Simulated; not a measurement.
Ra+, 87 electrons, occupied as [Rn] 5f1 (not the ground configuration).

Calculated with a radial shooting solver on a logarithmic mesh with Libxc functionals: scalar-relativistic Kohn-Sham, r2SCAN, spin-unpolarised, spherical densities, finite nucleus; meta-GGA in the generalised Kohn-Sham scheme; Fermi nuclear charge, rms radius 5.7211 fm.

Energy parts (hartree):
total: -24965.5375
kinetic: 28833.3778
electron-nucleus: -62745.1187
Hartree: 9382.8118
exchange-correlation: -436.6084

Orbitals (lengths in bohr, moments of r in powers of bohr):
1s: occ. 2; eigenvalue (hartree) -3831.032; <r> 0.01457
2s: occ. 2; eigenvalue (hartree) -705.5159; <r> 0.06119
2p: occ. 6; eigenvalue (hartree) -594.6499; <r> 0.05640
3s: occ. 2; eigenvalue (hartree) -175.6718; <r> 0.1577
3p: occ. 6; eigenvalue (hartree) -144.4036; <r> 0.1610
3d: occ. 10; eigenvalue (hartree) -115.2800; <r> 0.1463
4s: occ. 2; eigenvalue (hartree) -43.55653; <r> 0.3438
4p: occ. 6; eigenvalue (hartree) -33.28558; <r> 0.3683
4d: occ. 10; eigenvalue (hartree) -22.24025; <r> 0.3841
4f: occ. 14; eigenvalue (hartree) -10.32319; <r> 0.3878
5s: occ. 2; eigenvalue (hartree) -9.25705; <r> 0.7337
5p: occ. 6; eigenvalue (hartree) -6.19548; <r> 0.8264
5d: occ. 10; eigenvalue (hartree) -2.80288; <r> 0.9965
6s: occ. 2; eigenvalue (hartree) -1.53172; <r> 1.690
6p: occ. 6; eigenvalue (hartree) -0.84699; <r> 2.086
5f: occ. 1; eigenvalue (hartree) -0.08217; <r> 5.710

The highest occupied level is 5f at -2.236 eV. Summed over all electrons, <r^2> = 104.3 bohr^2, which gives a Langevin (diamagnetic) susceptibility term of -82.6 x 10^-6 cm^3/mol.

Timing: the run behind this took 0.21 s of wall time on one thread (processor not recorded).
